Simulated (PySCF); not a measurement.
From one molecule to another.

First species: C8H11PS.
SMILES: `CC1=CC([P@@H](C)=S)=CC=C1`

Second species: C4H11NOSi2.
Numbering: `[CH3:1][Si@H:2]1[CH2:3][Si@H:4]([NH:5][CH:6]=[O:7])[CH2:8]1` (hydrogens: H9, H10, H11 on C1; H12 on Si2; H13, H14 on C3; H15 on Si4; H16 on N5; H17 on C6; H18, H19 on C8)

Levels: PBE0/pcSseg-1 for dipole moment, HOMO energy, LUMO energy and HOMO–LUMO gap; GFN2-xTB for rotational constant A and rotational constant C. Geometries: GFN2-xTB. Each structure is a single optimised conformer of the isolated species, non-relativistic unless stated; the electronic structure was computed with PySCF and density fitting.

Dipoles, sizes and rotational constants follow the conformer. The torsions of the flexible species, by atom-mapped SMILES:
- `[CH3:1][c:2]1[cH:3][cH:4][cH:5][c:6]([P@@H:7]([CH3:8])=[S:9])[cH:10]1`: C5–C6–P7–C8 67°
- `[CH3:1][Si@H:2]1[CH2:3][Si@H:4]([NH:5][CH:6]=[O:7])[CH2:8]1`: C3–Si4–N5–C6 -171°, Si4–N5–C6–O7 0°

```json
{"property": "dipole moment", "column X": "4.60 D", "column Y": "3.17 D"}
{"property": "HOMO energy", "column X": "-6.50 eV", "column Y": "-7.55 eV"}
{"property": "LUMO energy", "column X": "-1.00 eV", "column Y": "0.24 eV"}
{"property": "HOMO–LUMO gap", "column X": "5.50 eV", "column Y": "7.79 eV"}
{"property": "rotational constant A", "column X": "1.678 GHz", "column Y": "3.778 GHz"}
{"property": "rotational constant C", "column X": "0.496 GHz", "column Y": "0.695 GHz"}
```

(1) Which column belongs to which species?

(2) How does each property change from the first species to the second?

Results:

(1) Column X is the first species and column Y the second. The first has 21 atoms and 90 electrons, the second 19 and 78.

(2) dipole moment -1.43 D; HOMO energy -1.05 eV; LUMO energy +1.24 eV; HOMO–LUMO gap +2.29 eV; rotational constant A +2.100 GHz; rotational constant C +0.199 GHz.

On the first: The dipole equals about 15.4 × 10⁻³⁰ C·m (1 D = 3.33564 × 10⁻³⁰ C·m).

On the second: In atomic units the dipole is 1.25 e·bohr (1 au = 2.5417 D).

Of two timed runs behind this (PBE0/pcSseg-1 NMR shielding; inputs of 19 to 21 atoms), the shorter took 70 s of wall time and the longer 88 s, on one thread of Arm Neoverse N1 (where recorded). Some hosts were shared with other jobs.
